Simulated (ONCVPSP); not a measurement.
**Logarithmic derivatives: niobium, ONCV**

| Property | Result |
| --- | --- |
| Element | Nb (Z = 41) |
| Generator | ONCVPSP 4.0.1 |
| Type | optimised norm-conserving Vanderbilt (ONCV) |
| Functional | PBE |
| Relativity | scalar-relativistic |
| Frozen core | [Ar] 3d10 |
| Valence charge | 13 |
| Reference configuration | 4s2 4p6 4d4 5s1 |
| Partial waves | 4s+5s: rc 1.70 bohr, ncon 4, nbas 7, qcut 8.6 1/bohr, 2 projectors; 4p: rc 2.00 bohr, ncon 4, nbas 7, qcut 7.3 1/bohr, 2 projectors, debl 2.4 Ha; 4d: rc 2.05 bohr, ncon 4, nbas 9, qcut 7.5 1/bohr, 2 projectors, debl 2.9 Ha |
| Local potential | polynomial inside 1.20 bohr (lpopt 5, dvloc0 -1 Ha) |
| Core correction | none |

The phase is arctan(r·R′/R) of the radial function R(r), unwrapped; energies in Ha, scanned from -4 to 5 Ha. A pole is an energy at which the radial function vanishes at the test radius. The pseudo phase is shifted by a multiple of π to meet the all-electron one at the reference energy, and phase errors are pseudo minus all-electron; the curves can meet again beyond the range given. Levels narrower than the energy grid can be missing from the lists of poles.

Task: For each channel, where are the poles, and over which energies does the pseudopotential scatter like the atom?

Result:

```
channel  radius (bohr)  reference energy (Ha)  poles, all-electron  poles, pseudo  unbroken range about the reference energy with phases within 0.05 rad  phase error 1 Ha above the reference energy (rad)
      s           1.73                  -0.15                -1.53          -1.53                                                        the whole range                                             -0.000
      p           2.03                  -1.27          -0.91, 4.85    -0.91, 4.76                                                        the whole range                                             -0.000
      d           2.08                  -0.11                 0.68           0.68                                                        the whole range                                             +0.000
```

Phases in the d channel:

| E (Ha) | all-electron | pseudo |
| --- | --- | --- |
| -3.98 | 1.359 | 1.359 |
| -3.74 | 1.350 | 1.350 |
| -3.50 | 1.340 | 1.340 |
| -3.26 | 1.329 | 1.329 |
| -3.02 | 1.316 | 1.316 |
| -2.78 | 1.300 | 1.300 |
| -2.54 | 1.282 | 1.282 |
| -2.30 | 1.260 | 1.260 |
| -2.06 | 1.232 | 1.232 |
| -1.82 | 1.195 | 1.195 |
| -1.58 | 1.146 | 1.146 |
| -1.34 | 1.074 | 1.074 |
| -1.10 | 0.960 | 0.960 |
| -0.86 | 0.755 | 0.755 |
| -0.62 | 0.332 | 0.332 |
| -0.38 | -0.406 | -0.406 |
| -0.14 | -0.993 | -0.993 |
| 0.10 | -1.282 | -1.282 |
| 0.34 | -1.438 | -1.438 |
| 0.58 | -1.538 | -1.538 |
| 0.82 | -1.614 | -1.614 |
| 1.06 | -1.681 | -1.681 |
| 1.30 | -1.749 | -1.749 |
| 1.54 | -1.826 | -1.826 |
| 1.78 | -1.929 | -1.929 |
| 2.02 | -2.085 | -2.085 |
| 2.26 | -2.365 | -2.365 |
| 2.50 | -2.899 | -2.899 |
| 2.74 | -3.587 | -3.587 |
| 2.98 | -4.027 | -4.027 |
| 3.22 | -4.253 | -4.253 |
| 3.46 | -4.380 | -4.380 |
| 3.70 | -4.461 | -4.460 |
| 3.94 | -4.517 | -4.517 |
| 4.18 | -4.559 | -4.559 |
| 4.42 | -4.592 | -4.592 |
| 4.66 | -4.619 | -4.619 |
| 4.90 | -4.642 | -4.642 |

Run time: the ONCVPSP run behind this took 2.9 s of wall time on one thread (processor not recorded).
